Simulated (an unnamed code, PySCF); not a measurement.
Dimer: NH3 (SMILES N) (first 4 atoms) with CHF3 (SMILES FC(F)F); geometry from B3LYP-D3(BJ)/def2-TZVP, rigid monomers moved along the line of their centres of mass till N1···H9 is 4.07 Å.
(charge 0, multiplicity 1):
```xyz
9

N     -0.073    -0.100     0.029
H      0.720    -0.606    -0.349
H     -0.911    -0.581    -0.278
H     -0.078     0.817    -0.403
F      1.358     0.588     5.596
C      0.135     0.211     5.180
F     -0.755     1.107     5.644
F     -0.145    -0.979     5.743
H      0.094     0.147     4.090
```

Interaction energies are E(AB) − E(A) − E(B) at the monomers' geometry in the complex; basis-set methods are counterpoise corrected.

Correlated levels freeze the cores. CBS: X⁻³ extrapolation of the correlation energy, Hartree–Fock from the larger set.

Run with the unnamed code with Gaussian orbitals; PySCF for the dispersion terms.

PBE/def2-TZVPPD gives -1.16 kcal/mol for the interaction energy.

**Question.** Where do these levels fall relative to PBE: PBE-D3(BJ)/def2-TZVPPD, r2SCAN/def2-TZVPPD, PBE0/def2-TZVPPD, wB97M-V/def2-TZVPPD, MP2/CBS(aug-cc-pVDZ, aug-cc-pVTZ), MP2/CBS(aug-cc-pVDZ, aug-cc-pVTZ) + ΔCCSD(T)/aug-cc-pVDZ.

**Answer.** PBE-D3(BJ)/def2-TZVPPD -0.08; r2SCAN/def2-TZVPPD 0.06; PBE0/def2-TZVPPD -0.05; wB97M-V/def2-TZVPPD -0.12; MP2/CBS(aug-cc-pVDZ, aug-cc-pVTZ) -0.12; MP2/CBS(aug-cc-pVDZ, aug-cc-pVTZ) + ΔCCSD(T)/aug-cc-pVDZ -0.11 kcal/mol. 1 of 6 lie above PBE; the widest gap is to MP2/CBS(aug-cc-pVDZ, aug-cc-pVTZ).
